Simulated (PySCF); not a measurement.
## How the electrostatic solvation energy scales with the dielectric constant

System: Cl$_{3}$Sn (SMILES [Cl][Sn+]([Cl])[Cl]), charge +1, singlet, geometry from GFN2-xTB (such geometries of metal compounds can be far from the true shape) (core potentials on Sn). Level: PySCF with PBE/def2-SVP. Sums are taken with unrounded values, so a last digit can differ.

IEF-PCM at a fixed geometry gives E(solvent) - E(gas) = -55.41 kcal/mol in dimethylsulfoxide (ε = 46.826). Other solvents: methanol (ε = 32.613), tetrahydrofuran (ε = 7.4257), toluene (ε = 2.3741).

Estimate the other solvents by scaling with f(ε) = 1 - 1/ε (Born, for a charge).

f = 0.9786 for dimethylsulfoxide; each estimate is -55.41 × f(ε)/0.9786.
| solvent | f(ε) | estimate (kcal/mol) | IEF-PCM run (kcal/mol) |
|---|---|---|---|
| methanol | 0.9693 | -54.88 | -54.85 |
| tetrahydrofuran | 0.8653 | -48.99 | -48.68 |
| toluene | 0.5788 | -32.77 | -32.12 |
A sphere with this energy has the Born radius q²f/(2|ΔE|) = 2.93 Å. Cavity and dispersion terms are in neither column.
